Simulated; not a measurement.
Reactions of H4O2Si, SMILES `O[SiH2]O`.

Gas-phase electronic energies from the program, PBE0-D4/def2-TZVP geometries. CCSD(T)/CBS is the MP2 limit (def2-TZVPP, def2-QZVPP) plus CCSD(T) − MP2 in def2-TZVPP, frozen cores. This one scheme is used for every species, atoms too. DFT in def2-TZVPP. Open shells (•) are unrestricted, without spin–orbit coupling. Bonds to As are less sure, by a few kJ/mol each and by 10 to 20 or more in all where they break to atoms, as the def2 sets lack core-valence functions. Scalar relativity is left out up to krypton. One conformer a species, not always the lowest.

| reaction | B2PLYP (kcal/mol) | PBE-D4 (kcal/mol) | CCSD(T)/CBS(def2) (kcal/mol) |
| --- | --- | --- | --- |
| `O[SiH2]O` + `N[SiH](O)F` → `O[SiH2]N[SiH](O)F` + H₂O | 10.3 | 8.3 | 8.3 |
| `O[SiH2]O` + arsine → `O[SiH2][AsH2]` + H₂O | 22.2 | 17.2 | 19.8 |
| `O[SiH2]O` + `NC=O` → `O=CN[SiH2]O` + H₂O | 10.5 | 8.9 | 7.8 |
| `O[SiH2]O` + `CO[SiH](O)O` → `CO[SiH](O)O[SiH2]O` + H₂O | -3.9 | -4.1 | -5.9 |
| `O[SiH2]O` → H₂O + `O[SiH]` | 70.3 | 67.1 | 70.3 |
| `O[SiH2]O` → H₂ + `O[Si]O` | 34.8 | 32.3 | 35.8 |
| `O[SiH2]O` + `[SiH3]CS` → `O[SiH2]SC[SiH3]` + H₂O | 14.0 | 8.8 | 11.1 |
| `O[SiH2]O` → hydrogen peroxide + `[SiH2]` | 184.8 | 175.9 | 186.4 |
| `O[SiH2]O` → H• + `[O][SiH2]O`• | 123.7 | 119.1 | 127.9 |
| `O[SiH2]O` → `[OH]`• + `O[SiH2]`• | 132.8 | 131.2 | 137.1 |

Largest T1 diagnostic: 0.019, for `[O][SiH2]O`•.

Wall times of runs on species here (2 to 15 atoms): PBE0-D4/def2-TZVPP single point (20 runs), 0.05 to 14 s each on 2 to 4 threads, plus one NVIDIA H100 GPU for 2 of the runs; MP2/def2-QZVPP single point (9 runs), 4.9 to 57 s each on 2 to 4 threads, plus one NVIDIA H100 GPU for 2 of the runs. They ran on various AMD EPYC and Arm Neoverse processors (where recorded). Some hosts and some GPUs were shared, so the times are rough. The program was a development build.
